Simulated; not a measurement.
Two members of one family (Series BH2X), computed with an electronic-structure code in the gas phase. The two geometries come from different levels. Binding counts from free atoms in the multiplicity of their measured ground term, without zero-point energy. A dash marks a value that wasn't run or was left out as unsound. The structures are stationary points that may keep the symmetry of their start. Remarks come from the PBE and PBE0 runs and from stability tests at other levels; not every state was tested. HOMO above LUMO (over both spins in singlets and doublets, within one spin in higher multiplets; at PBE or PBE0), or a gap under 0.15 eV within one spin, warns that the state may not be the lowest or that an electron is smeared out.

First: BH2(NH2) (singlet, charge 0, PBE-D4/def2-TZVP geometry).

```tsv
atom	x (Å)	y (Å)	z (Å)
B1	-0.676	0.098	0.088
H2	-1.129	1.201	-0.074
H3	-1.363	-0.839	0.398
N4	0.691	-0.100	-0.090
H5	1.145	-1.000	0.029
H6	1.333	0.641	-0.351
```

```tsv
level	HOMO (eV)	LUMO (eV)	gap (eV)	vertical IE (eV)	vertical triplet (eV)	binding per atom (eV)
LDA (SPW92)/def2-TZVP	-7.49	-1.01	6.48	–	–	4.08
PBE-D4/def2-SVP	-7.12	-0.48	6.65	–	–	3.69
PBE-D4/def2-TZVP	-7.30	-0.77	6.53	11.21	6.00	3.68
B3LYP-D4/def2-TZVP	-8.40	-0.05	8.35	–	–	3.66
PBE0-D4/def2-TZVP	-8.65	0.21	8.86	11.26	6.17	3.62
```

Remarks: gap within one spin near zero at PBE or PBE0 (triplet).

Second: BH2(NCS) (singlet, charge 0, B3LYP-D4/def2-TZVP geometry).

```xyz
6

B    -1.158   -0.138   -0.027
H    -1.637   -1.082    0.518
H    -1.821    0.668   -0.600
N     0.232    0.029    0.005
C     1.414    0.169    0.034
S     2.971    0.354    0.071
```

Problem. Estimate the same table for the second.

Solution. 
```tsv
level	HOMO (eV)	LUMO (eV)	gap (eV)	vertical IE (eV)	vertical triplet (eV)	binding per atom (eV)
LDA (SPW92)/def2-TZVP	-6.51	-3.62	2.89	–	–	4.95
PBE-D4/def2-SVP	-6.29	-3.26	3.02	–	–	4.47
PBE-D4/def2-TZVP	-6.38	-3.36	3.02	9.45	2.97	4.42
B3LYP-D4/def2-TZVP	-7.27	-2.67	4.59	–	–	4.26
PBE0-D4/def2-TZVP	-7.49	-2.50	5.00	9.60	3.18	4.26
```

Timing: 20 timed runs behind this (inputs of 6 atoms) took 0.15 to 6.5 s of wall time each (median 0.93 s), on 4 threads of Arm Neoverse V2 or Intel Xeon Platinum 8488C. Of these: PBE-D4/def2-SVP single point (2 runs), 0.15 to 0.4 s each; B3LYP-D4/def2-TZVP single point (2 runs), 0.35 to 1 s each; PBE-D4/def2-TZVP single point (6 runs), 0.25 to 1.4 s each; PBE0-D4/def2-TZVP single point (6 runs), 0.35 to 2.8 s each; PBE-D4/def2-TZVP relaxation, 1.4 s; B3LYP-D4/def2-TZVP relaxation, 6.5 s. This isn't a like-for-like benchmark. The hosts were shared, so the times are rough. The program was a development build.
